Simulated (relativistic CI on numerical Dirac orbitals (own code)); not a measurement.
Computed by Dirac-Coulomb-Breit CI, separate exchange-only KLI orbitals for each configuration, model QED (radiative potential, 1s self-energy scaled to tabulated hydrogen-like ionisation energies), unscaled Slater integrals (own radial code, finite nucleus).

The strongest absorption lines from the ground level of an ion, among the configurations computed and to levels below about 1090 eV (vacuum wavelength in nm, gf): 2.5141 (7.6), 2.5336 (4.4), 2.6496 (5), 2.6772 (0.4), 2.8056 (0.49), 3.1017 (1.8), 3.1049 (0.63), 3.1726 (0.77).

Question: Which ion is it?
A. No⁵⁷⁺
B. No⁵⁵⁺
C. Bh⁶⁰⁺
D. No⁵³⁺

Answer: B. No⁵⁵⁺ has 47 electrons and the ground level 4s²4p⁶4d¹⁰4f ²F°5/2; the strongest line goes to 4s²4p⁶4d⁹4f² ²F5/2. The pattern of lines fixes the number of electrons, and along that sequence the line energies rise steadily with the charge (about as its square where n changes within one kind of shell, about linearly where n is kept but much faster in heavy ions where fine structure, which grows about as Z⁴, sets the gap, and irregularly where shells cross), which fixes Z. Configurations outside the model, such as inner-shell arrays, can give stronger lines. At this charge energies of transitions that change n are usually good to better than 1 %, and those within a shell (Δn = 0) to a few per cent.

LS names give the leading component of a level, which can be under half, so a name can repeat, a term be missing and a line seem to break the LS rules.

The run behind this took 1.1 s of wall time on one thread (processor not recorded).
